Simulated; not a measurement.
Species: Es42+. Configuration: [Kr] 4d9 4f12 (not the ground configuration).

Calculated with a radial shooting solver on a logarithmic mesh with Libxc functionals: Dirac Kohn-Sham, exchange-only PBE, spin-unpolarised, spherical densities, finite nucleus; open shells fill j = l - 1/2 first; Fermi nuclear charge, rms radius 5.85 fm (estimated from 0.836 A^(1/3) + 0.57 fm).

Energy parts (hartree):
total: -32956.0197
kinetic: 42341.5471
electron-nucleus: -83337.5932
Hartree: 8520.2920
exchange: -480.2655

Orbitals (lengths in bohr, moments of r in powers of bohr; <r^-3> diverges for s and p1/2):
| orbital | occ. | eigenvalue (hartree) | <r^-3> |
|---|---|---|---|
| 1s1/2 | 2 | -5153.463 | - |
| 2s1/2 | 2 | -1038.283 | - |
| 2p1/2 | 2 | -1007.384 | - |
| 2p3/2 | 4 | -803.2093 | 46350 |
| 3s1/2 | 2 | -310.5663 | - |
| 3p1/2 | 2 | -296.1904 | - |
| 3p3/2 | 4 | -247.9167 | 11980 |
| 3d3/2 | 4 | -225.3292 | 2151 |
| 3d5/2 | 6 | -215.9411 | 1580 |
| 4s1/2 | 2 | -121.7077 | - |
| 4p1/2 | 2 | -115.0108 | - |
| 4p3/2 | 4 | -101.2083 | 3521 |
| 4d3/2 | 4 | -90.65377 | 613.6 |
| 4d5/2 | 5 | -88.09637 | 440.2 |
| 4f5/2 | 6 | -74.44552 | 117.7 |
| 4f7/2 | 6 | -73.69738 | 109.4 |

The highest occupied level is 4f7/2 at -2005.4 eV. The electron density at the nucleus is 1.117e+07 e/bohr^3. Summed over all electrons, <r^2> = 3.260 bohr^2, which gives a Langevin (diamagnetic) susceptibility term of -2.58 x 10^-6 cm^3/mol.

The calculation behind this took 0.12 s (wall time) on one thread (processor not recorded).
